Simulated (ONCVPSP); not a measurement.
**BLYP ONCV dataset for potassium (K), scalar-relativistic all-electron reference.**

The input file (ONCVPSP 4.0.1):

```
# ATOM AND REFERENCE CONFIGURATION
# atsym  z   nc   nv     iexc    psfile
  K 19.00    4    2  -106131      upf
#
#   n    l    f
    1    0    2.00
    2    0    2.00
    2    1    6.00
    3    0    2.00
    3    1    6.00
    4    0    1.00
#
# PSEUDOPOTENTIAL AND OPTIMIZATION
# lmax
    2
#
#   l,   rc,      ep,       ncon, nbas, qcut
    0    3.50    0.00    4    7    2.00
    1    1.25    0.00    5    8    5.80
    2    3.70    0.13    3    6    2.40
#
# LOCAL POTENTIAL
# lloc, lpopt,  rc(5),   dvloc0
    4    5    0.85    4.00
#
# VANDERBILT-KLEINMAN-BYLANDER PROJECTORs
# l, nproj, debl
    0    2    3.60
    1    1    3.00
    2    2    1.50
#
# MODEL CORE CHARGE
# icmod, fcfact, rcfact
    1    0.45    0.00
#
# LOG DERIVATIVE ANALYSIS
# epsh1, epsh2, depsh
   -2.00    5.00    0.02
#
# OUTPUT GRID
# rlmax, drl
    6.00    0.01
#
# TEST CONFIGURATIONS
# ncnf
    4
# nvcnf
#   n    l    f
    2
    3    1    6.00
    4    0    0.00
#
    2
    3    1    6.00
    4    0    0.50
#
    3
    3    1    6.00
    4    0    0.00
    4    1    1.00
#
    2
    3    1    5.00
    4    0    1.00
#
```

Command:

```bash
oncvpsp.x < K.dat > K.out
```

The program printed (shortened: citation, most of the input echo, consistency checks and plot data are left out):

```
ONCVPSP  (Optimized Norm-Conservinng Vanderbilt PSeudopotential)
scalar-relativistic version 4.0.1

#   n    l    f        energy (Ha)
    1    0    2.00    -1.2950081E+02
    2    0    2.00    -1.2981756E+01
    2    1    6.00    -1.0296115E+01
    3    0    2.00    -1.2882833E+00
    3    1    6.00    -6.8252953E-01
    4    0    1.00    -8.2502191E-02

Reference configufation results
  iterations    22
  all-electron total energy (Ha)   -6.02310185D+02

Begin loop to  construct optimized pseudo wave functions
and semi-local pseudopoentials for all angular momenta

   Wellstate for l =  0  n =  8
     eigenvalue =   3.5175
     asymptotic potential =   4.0175
     half-point radius =  5.7907

Calculating optimized projector #   1

 for l=   0

    Fraction of norm inside rc  0.242063
    Optimizing pswf for qcut=   2.00 a_B^-1,  ecut=   2.00 Ha
    Residual kinetic energy error=  1.00D-04 Ha

    Energy error per electron        Cutoff
         Ha          eV             Ha
         0.01000     0.27211        0.57
         0.00100     0.02721        1.36
         0.00010     0.00272        2.01
         0.00001     0.00027        6.21

Calculating optimized projector #   2

 for l=   0

    Fraction of norm inside rc  0.175534
    Optimizing pswf for qcut=   2.00 a_B^-1,  ecut=   2.00 Ha
    Residual kinetic energy error=  7.10D-01 Ha

    Energy error per electron        Cutoff
         Ha          eV             Ha
         0.01000     0.27211       11.53
         0.00100     0.02721       14.30
         0.00010     0.00272       18.43
         0.00001     0.00027       25.57

Calculating optimized projector #   1

 for l=   1

    Fraction of norm inside rc  0.433286
    Optimizing pswf for qcut=   5.80 a_B^-1,  ecut=  16.82 Ha
    Residual kinetic energy error=  1.77D-03 Ha

    Energy error per electron        Cutoff
         Ha          eV             Ha
         0.01000     0.27211        8.54
         0.00100     0.02721       22.04
         0.00010     0.00272       94.39
         0.00001     0.00027      118.10

   Wellstate for l =  2  n =  4
     eigenvalue =   0.1300
     asymptotic potential =   0.6300
     half-point radius = 13.9536

   Wellstate for l =  2  n =  6
     eigenvalue =   1.6300
     asymptotic potential =   2.1300
     half-point radius =  6.1170

Calculating optimized projector #   1

 for l=   2

    Fraction of norm inside rc  0.374025
    Optimizing pswf for qcut=   2.40 a_B^-1,  ecut=   2.89 Ha
    Residual kinetic energy error=  8.29D-03 Ha

    Energy error per electron        Cutoff
         Ha          eV             Ha
         0.01000     0.27211        2.80
         0.00100     0.02721        8.71
         0.00010     0.00272       14.60
         0.00001     0.00027       32.28

Calculating optimized projector #   2

 for l=   2

    Fraction of norm inside rc  0.282015
    Optimizing pswf for qcut=   2.40 a_B^-1,  ecut=   2.89 Ha
    Residual kinetic energy error=  6.40D-01 Ha

    Energy error per electron        Cutoff
         Ha          eV             Ha
         0.01000     0.27211       18.12
         0.00100     0.02721       36.62
         0.00010     0.00272       79.47

Construct Vanderbilt / Kleinmman-Bylander projectors

B matrix Hermiticity error, ll=   0
   1   2   -2.0812E-05

  Orthonormal projector coefficients  7.8076E+00  8.0175E-01

B matrix Hermiticity error, ll=   2
   1   2   -1.4774E-05

  Orthonormal projector coefficients  5.2603E+01 -1.6214E+00

Model core correction analysis
  based on d2Exc/dn_idn_j

d2excae - all-electron derivatives

   -2.978647D-02   -2.790715D-03
   -2.621536D-03   -3.678234D-03

d2excps - pseudofunction derivatives with no core correction

   -3.871848D-02   -2.841390D-03
   -2.695033D-03   -4.079276D-03

rms 2nd derivative error    4.470727E-03

Polynomial model core charge

d2excps - pseudofunction derivatives with core correction

   -3.060179D-02   -2.558688D-03
   -2.389464D-03   -3.830187D-03

rms 2nd derivative error    4.459602E-04

Pseudoatom total energy  -16.411301

Diagnostic tests using Vanderbilt-Kleinman-Bylander pseudopotentials
  1 or more projectors used as specified by nproj input data

   l    rcore       rmatch      e in        delta e   norm test  slope test

   0   3.5158664   3.6226157  -0.0825022  -0.0000000   1.0000057   1.0000031
   0   3.5158664   3.6226157   3.5174978   0.0000170   1.0000140   1.0000140

   1   1.2565497   1.2947013  -0.6825295  -0.0000073   1.0000004   1.0000356

   2   3.7103441   3.8229982   0.1300000  -0.0000616   0.9994124   0.9994124
run_diag: lschvkbbe ERROR   2   5   2  60  1.62999999E+00  1.82710737E+00
   2   3.7103441   3.8229982   1.6300000   0.1971074   0.9436762   2.6137485

 Testing for bound ghosts
   n   l    E NL Schr. Eq   E Basis Diag.   E Cutoff

       0                       -0.247405     15.05  WARNING - GHOST(-)
   1   0       -0.082502       -0.079132     15.05

   2   1       -0.682537       -0.672423    140.07

 Testing for highly-localized positive-energy ghosts
       l    <radius>/rc     E Basis Diag.   E Cutoff

       0        0.689562        4.052730     15.05  WARNING - GHOST(+)

       2        0.362055        7.383412     13.58  WARNING - GHOST(+)

       2        0.690181       46.358386     13.58  WARNING - GHOST(+)

Test configuration 0

   n   l     f        eae           eps        diff
   1   0  2.0000 -129.50081049
   2   0  2.0000  -12.98175582
   2   1  6.0000  -10.29611548
   3   0  2.0000   -1.28828325
   3   1  6.0000   -0.68252953   -0.68253679   -7.26D-06
   4   0  1.0000   -0.08250219   -0.08250224   -4.78D-08

    Total energies and differences
      AE_ref= -6.02310185D+02  AE_tst= -6.02310185D+02  dif=  0.00D+00
      PS_ref= -1.64113005D+01  PS_tst= -1.64113005D+01  dif= -2.84D-14
      PSP excitation error=  2.84D-14

Test configuration 1

   n   l     f        eae           eps        diff
   1   0  2.0000 -129.73174451
   2   0  2.0000  -13.21222261
   2   1  6.0000  -10.52658456
   3   0  2.0000   -1.51653529
   3   1  6.0000   -0.90922239   -0.90662935    2.59D-03

    Total energies and differences
      AE_ref= -6.02310185D+02  AE_tst= -6.02150007D+02  dif=  1.60D-01
      PS_ref= -1.64113005D+01  PS_tst= -1.62511479D+01  dif=  1.60D-01
      PSP excitation error=  2.50D-05

Test configuration 2

   n   l     f        eae           eps        diff
   1   0  2.0000 -129.60755144
   2   0  2.0000  -13.08832113
   2   1  6.0000  -10.40268236
   3   0  2.0000   -1.39403618
   3   1  6.0000   -0.78772563   -0.78676951    9.56D-04
   4   0  0.5000   -0.15935001   -0.15932192    2.81D-05

    Total energies and differences
      AE_ref= -6.02310185D+02  AE_tst= -6.02250084D+02  dif=  6.01D-02
      PS_ref= -1.64113005D+01  PS_tst= -1.63512046D+01  dif=  6.01D-02
      PSP excitation error=  4.39D-06

Test configuration 3

   n   l     f        eae           eps        diff
   1   0  2.0000 -129.55616962
   2   0  2.0000  -13.03720417
   2   1  6.0000  -10.35149876
   3   0  2.0000   -1.34311545
   3   1  6.0000   -0.73655576   -0.73361333    2.94D-03
   4   1  1.0000   -0.04547935   -0.04547627    3.08D-06

    Total energies and differences
      AE_ref= -6.02310185D+02  AE_tst= -6.02249625D+02  dif=  6.06D-02
      PS_ref= -1.64113005D+01  PS_tst= -1.63508066D+01  dif=  6.05D-02
      PSP excitation error=  6.59D-05

Test configuration 4

   n   l     f        eae           eps        diff
   1   0  2.0000 -130.08162909
   2   0  2.0000  -13.54287231
   2   1  6.0000  -10.85975316
   3   0  2.0000   -1.77100681
   3   1  5.0000   -1.14677290   -1.15870029   -1.19D-02
   4   0  1.0000   -0.31605905   -0.31213155    3.93D-03

    Total energies and differences
      AE_ref= -6.02310185D+02  AE_tst= -6.01402146D+02  dif=  9.08D-01
      PS_ref= -1.64113005D+01  PS_tst= -1.54970806D+01  dif=  9.14D-01
      PSP excitation error= -6.18D-03
```

Note: ghosts flagged at negative energy: s at -6.7 eV; GHOST(+) flagged for s at 110.3 eV, d at 200.9 eV. A true bound ghost makes a file unfit for plane-wave use.

The run took about 4.4 s on one core of a shared server CPU.
